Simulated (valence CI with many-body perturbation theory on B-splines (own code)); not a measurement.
**Sg III: calculated level list**

Method: configuration interaction combined with many-body perturbation theory (CI+MBPT): four valence electrons over a frozen Dirac-Fock core [Rn] 5f14, a basis of 7 s, 7 p, 8 d, 6 f, 4 g, 1 h functions for each j, with the one-electron correlation potential Σ1 (screened to all orders), the two-electron term Σ2, the three-electron term Σ3, Breit, model QED; selected single and double excitations, second order for the rest, scaled by the run's own slope (own B-spline code, finite nucleus).

No measured spectrum was set against this ion. As an estimate, terms of the open shell hold to 2 to 4 % of their energy, and close levels can change places; different configurations can be misplaced against each other by 1,000 to 8,000 cm⁻¹. Among the levels kept, up to 410 cm⁻¹ of a level comes from second order outside the variational space, and about a tenth of that is noise between levels of different J, which matters for small intervals.

Levels 136 to 180 of 204, with energies above the lowest level, (6d3/2^3 7s) J=1. "Leading %" is the weight of the configuration and term that name the level; weights of strongly mixed levels are sums over their largest components and can fall short. In the jj column 3d3/2^4 stands for four electrons in 3d with j = 3/2. Lifetimes count E1, E2, E3, M1 and M2 decay at the calculated energies, and are blank where another channel may lead or the interval is too uncertain; long ones can be off by a factor of two.

```tsv
No.	Configuration	Term	J	E (cm⁻¹)	Leading %	Lifetime	g	Leading jj
136	6d³7p	⁵F°	1	80688	18	888 ps	0.953	6d3/2^2 6d5/2 7p3/2 (19 %)
137	6d²7s7p	³G°	3	80800	21	735 ps	1.022	6d3/2^2 7s 7p3/2 (28 %)
138	6d²7s7p	³F°	2	80873	17	607 ps	1.032	6d3/2^2 6d5/2 7p3/2 (25 %)
139	6d³7p	³H°	4	80902	15	1.70 ns	1.168	6d3/2 6d5/2^2 7p1/2 (40 %)
140	6d7s²7p	³F°	3	81424	11	1.10 ns	1.134	6d3/2 6d5/2^2 7p1/2 (31 %)
141	6d³7p	⁵F°	2	82000	18	1.28 ns	1.083	6d3/2 7s^2 7p3/2 (16 %)
142	6d²7s7p	³D°	1	82638	26	726 ps	1.110	6d3/2 6d5/2^2 7p1/2 (21 %)
143	6d²7s7p	³F°	4	82841	17	4.07 ns	1.206	6d3/2 6d5/2 7s 7p3/2 (47 %)
144	6d²7s7p	⁵G°	5	82843	32	2.93 ns	1.235	6d3/2 6d5/2 7s 7p3/2 (60 %)
145	6d²7s7p	³D°	2	83570	17	1.05 ns	1.215	6d3/2^2 7s 7p3/2 (28 %)
146	6d³7p	³I°	6	83596	44	1.96 ns	1.078	6d3/2 6d5/2^2 7p1/2 (86 %)
147	6d³7p	⁵D°	0	84241	46	757 ps		6d3/2^2 6d5/2 7p3/2 (28 %)
148	6d²7s7p	³F°	2	84519	16	1.12 ns	1.057	6d3/2 6d5/2^2 7p1/2 (27 %)
149	6d²7s7p	³F°	3	84810	15	947 ps	1.114	6d3/2 6d5/2 7s 7p3/2 (24 %)
150	6d³7p	⁵D°	1	84854	43	520 ps	1.175	6d3/2^2 6d5/2 7p3/2 (67 %)
151	6d³7p	³F°	2	85142	23	1.24 ns	1.081	6d3/2 6d5/2^2 7p1/2 (21 %)
152	6d³7p	³D°	1	85627	20	1.05 ns	1.036	6d3/2 6d5/2^2 7p1/2 (25 %)
153	6d³7p	³G°	4	85959	20	598 ps	1.187	6d3/2^2 6d5/2 7p3/2 (58 %)
154	6d²7s7p	³H°	5	86193	16	1.57 ns	1.138	6d3/2 6d5/2^2 7p1/2 (33 %)
155	6d7s²7p	³P°	1	86323	17	720 ps	1.191	6d3/2 7s^2 7p3/2 (23 %)
156	6d³7p	⁵F°	3	86334	28	671 ps	1.127	6d3/2^2 6d5/2 7p3/2 (66 %)
157	6d²7s7p	³H°	4	87146	24	1.91 ns	1.071	6d5/2^2 7s 7p1/2 (36 %)
158	6d²7s7p	⁵S°	2	87279	16	865 ps	1.426	6d3/2 6d5/2 7s 7p3/2 (34 %)
159	6d³7p	³P°	2	87624	21	659 ps	1.494	6d3/2^2 6d5/2 7p3/2 (40 %)
160	6d³7p	³P°	0	87659	34	1.85 ns		6d3/2 6d5/2^2 7p1/2 (24 %)
161	6d²7s7p	⁵G°	6	87748	70	2.55 ns	1.283	6d3/2 6d5/2 7s 7p3/2 (52 %)
162	6d²7s7p	⁵D°	3	88114	27	1.05 ns	1.176	6d3/2 6d5/2 7s 7p3/2 (58 %)
163	6d³7p	³D°	3	88224	18	671 ps	1.227	6d3/2^2 6d5/2 7p3/2 (43 %)
164	6d³7p	³S°	1	88981	12	688 ps	1.649	6d3/2^2 6d5/2 7p3/2 (33 %)
165	6d³7p	⁵D°	2	89150	33	541 ps	1.228	6d3/2^2 6d5/2 7p3/2 (47 %)
166	6d²7s7p	³G°	4	89544	20	790 ps	1.170	6d3/2 6d5/2 7s 7p3/2 (55 %)
167	6d³7p	³F°	3	89646	16	952 ps	1.080	6d3/2 6d5/2^2 7p1/2 (41 %)
168	6d³7p	⁵G°	5	89696	27	620 ps	1.220	6d3/2^2 6d5/2 7p3/2 (43 %)
169	6d³7p	³G°	3	90227	11	741 ps	1.109	6d3/2 6d5/2^2 7p1/2 (38 %)
170	6d²7s7p	³P°	0	90725	35	830 ps		6d3/2^2 6d5/2 7p3/2 (27 %)
171	6d³7p	⁵G°	6	90801	36	985 ps	1.232	6d3/2^2 6d5/2 7p3/2 (56 %)
172	6d³7p	³F°	2	90976	20	1.18 ns	1.044	6d3/2^2 6d5/2 7p1/2 (24 %)
173	6d³7p	⁵D°	3	91146	20	587 ps	1.239	6d3/2 6d5/2 7s 7p3/2 (31 %)
174	6d²7s7p	³D°	1	91452	30	737 ps	0.937	6d3/2 6d5/2 7s 7p3/2 (33 %)
175	6d³7p	³G°	4	91795	33	679 ps	1.135	6d3/2^2 6d5/2 7p3/2 (47 %)
176	6d⁴	¹S	0	91959	70	3.86 μs		6d5/2^4 (46 %)
177	6d³7p	³D°	2	92078	22	672 ps	1.204	6d3/2^2 6d5/2 7p3/2 (40 %)
178	6d³7p	³F°	4	92099	29	783 ps	1.163	6d3/2^2 6d5/2 7p3/2 (32 %)
179	6d²7s7p	⁵D°	3	92416	24	1.03 ns	1.417	6d3/2 6d5/2 7s 7p3/2 (55 %)
180	6d²7s7p	³F°	3	92816	8	823 ps	1.066	6d3/2 6d5/2 7s 7p3/2 (18 %)
```

Where two levels of one J and parity lie close, their mixing, g and order are uncertain.

Cost: the calculation behind this needed 5.1 min (wall time) on one thread of Intel Xeon at 2.3 GHz. The host was shared with other jobs.
